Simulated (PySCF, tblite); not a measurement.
Isomers of C9H9 (doublet state), one GFN2-xTB conformer each. Single-point energies are computed at B3LYP/pcH-1 (PySCF, gas phase, no added dispersion term), electronic only. GFN2-xTB treats the open shell by occupation alone, and not every SCF solution was tested for stability.

Question: Rank them by B3LYP/pcH-1 energy, lowest first (kcal/mol).
A. `[CH2:1]=[CH:2][C:3]#[C:4]/[CH:5]=[C:6]\[CH:7]1[CH2:8][CH2:9]1` (doublet state) with C5–C6–C7–C8 -27°
B. `[CH:1]1=[C:2]([CH:3]2[CH2:4][CH2:5]2)[C@@H:6]2[C@@H:7]3[C:8]1[C@H:9]23` (doublet state) with C1–C2–C3–C4 -35°
C. `[CH:1]#[C:2][C@H:3]([C:4]#[C:5][C:6]=[CH2:7])[CH2:8][CH3:9]` (doublet state) with C2–C3–C8–C9 -176°
D. `[CH:1]#[C:2][C:3]1([CH:4][CH:5]=[C:6]=[CH2:7])[CH2:8][CH2:9]1` (doublet state) with C2–C3–C4–C5 0°, C3–C4–C5–C6 180°
E. `[H]/[C:1]=[CH:2]\[C:3]1=[CH:4][CH:5]=[CH:6]/[C:7]1=[CH:8]/[CH3:9]` (doublet state) with C1–C2–C3–C4 -35°
F. `C=C[C]=CC#CC1CC1` [radical]
G. `C=C1C=CC=C1[C]=CC` [radical]
H. `[CH2:1]=[C:2]1[C:3]=[CH:4][CH:5]=[C:6]1/[CH:7]=[CH:8]/[CH3:9]` (doublet state) with C5–C6–C7–C8 1°
I. `[CH2:1]=[C:2]1[CH:3]=[CH:4][C:5]=[C:6]1/[CH:7]=[CH:8]/[CH3:9]` (doublet state) with C5–C6–C7–C8 0°
J. `[cH:1]1[cH:2][cH:3][c:4]([C:5]2[CH2:6][CH2:7]2)[cH:8][cH:9]1` (doublet state) with C3–C4–C5–C6 1°

Answer: J (0.0), G (15.3), E (42.9), I (44.4), H (46.2), F (66.4), D (70.1), A (74.1), C (78.0), B (100.5).

Neighbours under 5.0 kcal/mol apart ([H]/[C]=C\C1=CC=C/C1=C/C and C=C1C=C[C]=C1/C=C/C; C=C1C=C[C]=C1/C=C/C and C=C1[C]=CC=C1/C=C/C; C=C[C]=CC#CC1CC1 and C#CC1([CH]C=C=C)CC1; C#CC1([CH]C=C=C)CC1 and C=CC#C/C=[C]\C1CC1; others) can change places with a better method, another conformer or zero-point energy. GFN2-xTB itself gives, in the same order: 0.0, 21.2, 53.6, 55.6, 56.5, 69.8, 70.4, 80.1, 82.7, 73.9. Both levels put the same isomer lowest; measured from each level's own lowest isomer, the values differ by up to 26.6 kcal/mol (C1=C(C2CC2)[C@@H]2[C@@H]3[C]1[C@@H]32: 73.9 against 100.5).

What happens when harmonic zero-point energies from GFN2-xTB frequencies are added?

```
                               SMILES  ZPE (kcal/mol)  electronic (kcal/mol)  with ZPE (kcal/mol)
                    c1ccc([C]2CC2)cc1            91.0                    0.0                  0.0
                    C=C1C=CC=C1[C]=CC            89.1                   15.3                 13.4
             [H]/[C]=C\C1=CC=C/C1=C/C            88.8                   42.9                 40.7
                  C=C1C=C[C]=C1/C=C/C            89.2                   44.4                 42.7
                  C=C1[C]=CC=C1/C=C/C            89.2                   46.2                 44.4
                     C=C[C]=CC#CC1CC1            87.9                   66.4                 63.4
                  C#CC1([CH]C=C=C)CC1            87.2                   70.1                 66.3
                   C=CC#C/C=[C]\C1CC1            88.2                   74.1                 71.4
                 C#C[C@H](C#C[C]=C)CC            86.3                   78.0                 73.3
C1=C(C2CC2)[C@@H]2[C@@H]3[C]1[C@@H]32            91.1                  100.5                100.7
```

The zero-point energies span 4.8 kcal/mol. The order is unchanged.

Wall times with 18 atoms in the input: PySCF (10 runs), 52 s to 2.8 min each. They ran on one thread of various AMD EPYC and Arm Neoverse processors. The times give a sense of scale. The hosts were shared with other jobs, which can slow a run.
